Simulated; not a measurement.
The mean radii <r> (bohr) of the occupied orbitals of an atom or ion are listed with their occupations. Calculated with a radial shooting solver on a logarithmic mesh with Libxc functionals: Dirac Kohn-Sham, PBE, spin-unpolarised, spherical densities, point nucleus.

| orbital | occ. | <r> |
|---|---|---|
| 1s1/2 | 2 | 0.01216 |
| 2s1/2 | 2 | 0.05020 |
| 2p1/2 | 2 | 0.04023 |
| 2p3/2 | 4 | 0.05148 |
| 3s1/2 | 2 | 0.1313 |
| 3p1/2 | 2 | 0.1228 |
| 3p3/2 | 4 | 0.1430 |
| 3d3/2 | 4 | 0.1227 |
| 3d5/2 | 6 | 0.1285 |
| 4s1/2 | 2 | 0.2835 |
| 4p1/2 | 2 | 0.2808 |
| 4p3/2 | 4 | 0.3193 |
| 4d3/2 | 4 | 0.3133 |
| 4d5/2 | 6 | 0.3243 |
| 4f5/2 | 6 | 0.3076 |
| 4f7/2 | 8 | 0.3129 |
| 5s1/2 | 2 | 0.5780 |
| 5p1/2 | 2 | 0.5963 |
| 5p3/2 | 4 | 0.6775 |
| 5d3/2 | 4 | 0.7427 |
| 5d5/2 | 6 | 0.7707 |
| 6s1/2 | 2 | 1.279 |
| 6p1/2 | 2 | 1.431 |
| 6p3/2 | 4 | 1.720 |
| 5f5/2 | 4.71429 | 1.140 |
| 7s1/2 | 2 | 3.891 |
| 5f7/2 | 6.28571 | 1.193 |

Name the element and its charge. Open shells, if any, are shared by 2j + 1.

Answer. Z = 99, einsteinium, charge 0: Es in [Rn] 5f11 7s2. The 1s radius gives Z: for a bare nucleus <r> = (2 gamma + 1)/(2Z) with gamma = sqrt(1 - (Z/c)^2), 0.01203 bohr for Z = 99, and screening makes it slightly larger (0.01216 here). The occupations add up to 99, and the charge is Z minus that.

Run time: the run behind this took 3.9 s of wall time on one thread (processor not recorded).
